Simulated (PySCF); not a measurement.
PySCF input (M06-2X/def2-TZVPD):

```python
from pyscf import gto, scf, dft

mol = gto.M(
    atom='''
    Ga   -0.00000000   -0.00000000   -1.27263610
    Br    0.00000000    0.00000000    1.12719198
    ''',
    basis='def2-tzvpd',
    charge=-1,
    spin=1,
    symmetry='C2v',
    verbose=4,
)

mf = dft.UKS(mol, xc='m062x').density_fit(auxbasis='def2-universal-jkfit')
mf.grids.level = 4
mf.conv_tol = 1e-9
mf.max_cycle = 100
mf.max_memory = 1500
mf.kernel()
if not mf.converged:
    mf = mf.newton()
    mf.kernel(mf.make_rdm1())
mf.analyze()
```

Output:

```
PySCF version 2.14.0

[INPUT] verbose = 4
[INPUT] num. atoms = 2
[INPUT] num. electrons = 67
[INPUT] charge = -1
[INPUT] spin (= nelec alpha-beta = 2S) = 1
[INPUT] symmetry C2v subgroup None
[INPUT] Mole.unit = angstrom
[INPUT] Symbol           X                Y                Z      unit          X                Y                Z       unit  Magmom
[INPUT]  1 Ga     0.000000000000   0.000000000000  -1.272636100000 AA    0.000000000000   0.000000000000  -2.404933685235 Bohr   0.0
[INPUT]  2 Br     0.000000000000   0.000000000000   1.127191980000 AA    0.000000000000   0.000000000000   2.130084132006 Bohr   0.0

nuclear repulsion = 239.249335664161
point group symmetry = Coov, use subgroup C2v
symmetry origin: [0.00000000e+00 0.00000000e+00 5.72644305e-09]
symmetry axis x: [1. 0. 0.]
symmetry axis y: [0. 1. 0.]
symmetry axis z: [0. 0. 1.]
num. orbitals of irrep A1 = 49
num. orbitals of irrep A2 = 12
num. orbitals of irrep B1 = 25
num. orbitals of irrep B2 = 25
number of shells = 37
number of NR pGTOs = 218
number of NR cGTOs = 111
basis = def2-tzvpd
ecp = {}

******** <class 'pyscf.df.df_jk.DFSymAdaptedUKS'> ********
method = DFSymAdaptedUKS
initial guess = minao
damping factor = 0
level_shift factor = 0
DIIS = <class 'pyscf.scf.diis.CDIIS'>
diis_start_cycle = 1
diis_space = 8
diis_damp = 0
SCF conv_tol = 1e-09
SCF conv_tol_grad = None
SCF max_cycles = 100
direct_scf = False
number electrons alpha = 34  beta = 33
XC library pyscf.dft.libxc version 7.1.2
    S. Lehtola, C. Steigemann, M. J. T. Oliveira, and M. A. L. Marques,  SoftwareX 7, 1–5 (2018)
XC functionals = m062x
    Y. Zhao and D. G. Truhlar,  Theor. Chem. Acc. 120, 215 (2008)
    Y. Zhao and D. G. Truhlar,  Theor. Chem. Acc. 120, 215 (2008)
radial grids:
    Treutler-Ahlrichs [JCP 102, 346 (1995); DOI:10.1063/1.469408] (M4) radial grids

becke partition: Becke, JCP 88, 2547 (1988); DOI:10.1063/1.454033
pruning grids: <function nwchem_prune>
grids dens level: 4
symmetrized grids: C2v
atomic radii adjust function: <function treutler_atomic_radii_adjust>
small_rho_cutoff = 0
Freeze 0 electrons in irreps []
    67 free electrons in irreps A1 A2 B1 B2
Set gradient conv threshold to 3.16228e-05
[...]
beta  HOMO (A1) = -0.0889967733773531  LUMO (A1) = 0.111843009576651
  HOMO = 0.0323819012004  LUMO = 0.111843009577  gap/eV = 2.16225
Extra cycle  E= -4499.11680187965  delta_E= -3.91e-11  |g|= 2.25e-06  |ddm|= 1.97e-05
converged SCF energy = -4499.11680187965  <S^2> = 0.75807718  2S+1 = 2.0080609
**** SCF Summaries ****
Total Energy =                       -4499.116801879647028
Nuclear Repulsion Energy =             239.249335664161435
One-electron Energy =                -6759.149629064633700
Two-electron Energy =                 2020.783491520825010
Two-electron Coulomb Energy =         2187.482335968521511
DFT Exchange-Correlation Energy =     -166.698844447696388
HOMO-LUMO gap [eV] =                     2.162246893602118
Wave-function symmetry = B1
alpha occupancy for each irrep:     A1   A2   B1   B2
                                    17    2    8    7
beta  occupancy for each irrep:     A1   A2   B1   B2
                                    17    2    7    7
**** MO energy ****
alpha MO #1 (A1 #1), energy= -485.160940913932 occ= 1
alpha MO #2 (A1 #2), energy= -374.545008658754 occ= 1
alpha MO #3 (A1 #3), energy= -63.1464046803971 occ= 1
alpha MO #4 (A1 #4), energy= -56.9645456893917 occ= 1
alpha MO #5 (B2 #1), energy= -56.9642046856672 occ= 1
alpha MO #6 (B1 #1), energy= -56.9641085499759 occ= 1
alpha MO #7 (A1 #5), energy= -46.4203115741063 occ= 1
alpha MO #8 (B2 #2), energy= -41.1744825288788 occ= 1
alpha MO #9 (B1 #2), energy= -41.1739639271917 occ= 1
alpha MO #10 (A1 #6), energy= -41.1731898941558 occ= 1
alpha MO #11 (A1 #7), energy= -8.81219375676025 occ= 1
alpha MO #12 (A1 #8), energy= -6.63179865055605 occ= 1
alpha MO #13 (B2 #3), energy= -6.63023960794623 occ= 1
alpha MO #14 (B1 #3), energy= -6.62958322637783 occ= 1
alpha MO #15 (A1 #9), energy= -5.54815816035297 occ= 1
alpha MO #16 (B2 #4), energy= -3.8211943039262 occ= 1
alpha MO #17 (B1 #4), energy= -3.81757164949027 occ= 1
alpha MO #18 (A1 #10), energy= -3.81754387334937 occ= 1
alpha MO #19 (A1 #11), energy= -2.6656662842765 occ= 1
alpha MO #20 (B2 #5), energy= -2.66518918126184 occ= 1
alpha MO #21 (B1 #5), energy= -2.66442607645573 occ= 1
alpha MO #22 (A2 #1), energy= -2.66296710875973 occ= 1
alpha MO #23 (A1 #12), energy= -2.66288401213102 occ= 1
alpha MO #24 (A1 #13), energy= -0.787962556653697 occ= 1
alpha MO #25 (B2 #6), energy= -0.785407760501342 occ= 1
alpha MO #26 (A2 #2), energy= -0.783559899343118 occ= 1
alpha MO #27 (A1 #14), energy= -0.782034931060897 occ= 1
alpha MO #28 (B1 #6), energy= -0.780251397470566 occ= 1
alpha MO #29 (A1 #15), energy= -0.641663646473331 occ= 1
alpha MO #30 (A1 #16), energy= -0.257520558592777 occ= 1
alpha MO #31 (B1 #7), energy= -0.170422069176614 occ= 1
alpha MO #32 (B2 #7), energy= -0.168946554075942 occ= 1
alpha MO #33 (A1 #17), energy= -0.106363342082121 occ= 1
alpha MO #34 (B1 #8), energy= 0.0323819012004405 occ= 1
alpha MO #35 (A1 #18), energy= 0.12958620245791 occ= 0
alpha MO #36 (B2 #8), energy= 0.136801410396805 occ= 0
alpha MO #37 (A1 #19), energy= 0.167151071283167 occ= 0
alpha MO #38 (B2 #9), energy= 0.170102210489066 occ= 0
alpha MO #39 (B1 #9), energy= 0.178191048328422 occ= 0
alpha MO #40 (A1 #20), energy= 0.194712520298837 occ= 0
alpha MO #41 (A1 #21), energy= 0.222113742239227 occ= 0
alpha MO #42 (A2 #3), energy= 0.226642614068789 occ= 0
alpha MO #43 (B2 #10), energy= 0.246373200763649 occ= 0
alpha MO #44 (B1 #10), energy= 0.246946097268724 occ= 0
alpha MO #45 (A1 #22), energy= 0.282481644100443 occ= 0
alpha MO #46 (A1 #23), energy= 0.299522590780444 occ= 0
alpha MO #47 (A1 #24), energy= 0.33480359407472 occ= 0
alpha MO #48 (A2 #4), energy= 0.336247886430717 occ= 0
alpha MO #49 (A1 #25), energy= 0.33679809065412 occ= 0
alpha MO #50 (B2 #11), energy= 0.358967318961011 occ= 0
alpha MO #51 (B1 #11), energy= 0.359612876429049 occ= 0
alpha MO #52 (A1 #26), energy= 0.460694874337894 occ= 0
alpha MO #53 (A2 #5), energy= 0.463989792792815 occ= 0
alpha MO #54 (B1 #12), energy= 0.478600792609605 occ= 0
alpha MO #55 (B2 #12), energy= 0.492221183851605 occ= 0
alpha MO #56 (A1 #27), energy= 0.495495031228288 occ= 0
alpha MO #57 (B2 #13), energy= 0.500985769195368 occ= 0
alpha MO #58 (B1 #13), energy= 0.50435002081991 occ= 0
alpha MO #59 (A1 #28), energy= 0.537553951483844 occ= 0
alpha MO #60 (B2 #14), energy= 0.597031545317314 occ= 0
alpha MO #61 (B1 #14), energy= 0.600499320786273 occ= 0
alpha MO #62 (A1 #29), energy= 0.618010650654932 occ= 0
alpha MO #63 (A1 #30), energy= 0.683816081905592 occ= 0
alpha MO #64 (A2 #6), energy= 0.684221710013303 occ= 0
alpha MO #65 (A1 #31), energy= 0.704633979548668 occ= 0
alpha MO #66 (B2 #15), energy= 0.705042915595559 occ= 0
alpha MO #67 (B1 #15), energy= 0.706175859465123 occ= 0
alpha MO #68 (A1 #32), energy= 0.818548889774652 occ= 0
alpha MO #69 (A1 #33), energy= 1.0789902387206 occ= 0
alpha MO #70 (A2 #7), energy= 1.08117257140664 occ= 0
alpha MO #71 (B1 #16), energy= 1.09410004570817 occ= 0
alpha MO #72 (B2 #16), energy= 1.09906071992209 occ= 0
alpha MO #73 (B1 #17), energy= 1.11352806437046 occ= 0
alpha MO #74 (A1 #34), energy= 1.116290178291 occ= 0
alpha MO #75 (B2 #17), energy= 1.1180127633888 occ= 0
alpha MO #76 (A2 #8), energy= 1.13120113359555 occ= 0
alpha MO #77 (A1 #35), energy= 1.1348053769237 occ= 0
alpha MO #78 (A1 #36), energy= 1.21316562350116 occ= 0
alpha MO #79 (B1 #18), energy= 1.25295512282641 occ= 0
alpha MO #80 (B2 #18), energy= 1.2578791546376 occ= 0
alpha MO #81 (A1 #37), energy= 1.35259971058568 occ= 0
alpha MO #82 (A1 #38), energy= 1.74556816723427 occ= 0
alpha MO #83 (A2 #9), energy= 1.74582936812878 occ= 0
alpha MO #84 (B2 #19), energy= 1.7488307114928 occ= 0
alpha MO #85 (B1 #19), energy= 1.74976169799611 occ= 0
alpha MO #86 (B1 #20), energy= 1.77071134434676 occ= 0
alpha MO #87 (B2 #20), energy= 1.7707305141026 occ= 0
alpha MO #88 (A1 #39), energy= 1.80453724527881 occ= 0
alpha MO #89 (A2 #10), energy= 1.80515696619271 occ= 0
alpha MO #90 (A1 #40), energy= 1.80593027197326 occ= 0
alpha MO #91 (B2 #21), energy= 1.91877996528934 occ= 0
alpha MO #92 (B1 #21), energy= 1.91961457303481 occ= 0
alpha MO #93 (A1 #41), energy= 2.00727727475594 occ= 0
alpha MO #94 (B2 #22), energy= 2.01922119427898 occ= 0
alpha MO #95 (B1 #22), energy= 2.02087496445467 occ= 0
alpha MO #96 (A1 #42), energy= 2.28428117950609 occ= 0
alpha MO #97 (A1 #43), energy= 2.54626611364788 occ= 0
alpha MO #98 (A2 #11), energy= 2.57063607854217 occ= 0
alpha MO #99 (B2 #23), energy= 2.63285605284335 occ= 0
alpha MO #100 (B1 #23), energy= 2.63994757501517 occ= 0
alpha MO #101 (A1 #44), energy= 2.66339967486493 occ= 0
alpha MO #102 (B2 #24), energy= 3.52560068251777 occ= 0
[...]
```

This state (charge -1, doublet) is run at the relaxed geometry of the species with charge 0 and multiplicity 1.
